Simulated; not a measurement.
One start relaxed at several levels (unnamed code in def2-TZVP with def2 ECPs; correlated levels with the program's default frozen cores; r2SCANh unrestricted, CAM-B3LYP unrestricted, MP2 restricted, CCSD(T) restricted): InCl, multiplicity 1.

```xyz
2

In    -0.7539    -0.6439    -0.7177
Cl     0.7539     0.6439     0.7177
```
Charge 0, spin multiplicity 1.

MP2 started from a stationary point reached with r2SCANh/def2-TZVP with def2 ECPs; CCSD(T) started from a stationary point reached with r2SCANh/def2-TZVP with def2 ECPs. Bonds are judged by distance (1.2 times the sum of covalent radii, 1.32 for bridging hydrogen, 1.5 where pieces are held stiffly; atoms across a flat four-ring of two O, N, S or halogen bridges, and doubly bridged s-block atoms, are not joined).

| level | first stationary point | lowering from it (kcal/mol) | final structure | point group | Cl–In bonds (Å) | lowest mode (cm⁻¹) | rough cost (core-s, shared machine) |
|---|---|---|---|---|---|---|---|
| r2SCANh | minimum | 0.0 | same bonds | C∞v | 2.407 | 317 | 40 |
| CAM-B3LYP | minimum | 0.0 | same bonds | C∞v | 2.415 | 312 | 40 |
| MP2 | minimum | 0.0 | same bonds | C∞v | 2.401 | 323 | 60 (from a pre-relaxed start) |
| CCSD(T) | minimum | 0.0 | same bonds | C∞v | 2.409 | 321 | 500 (from a pre-relaxed start) |

No other multiplicity that converged ends lower. Spin–orbit coupling is left out, which matters for heavy atoms.
r2SCANh, CAM-B3LYP: At the end point <S²> = 0.00.
CCSD(T): Frozen orbitals beyond the core potentials: 9.
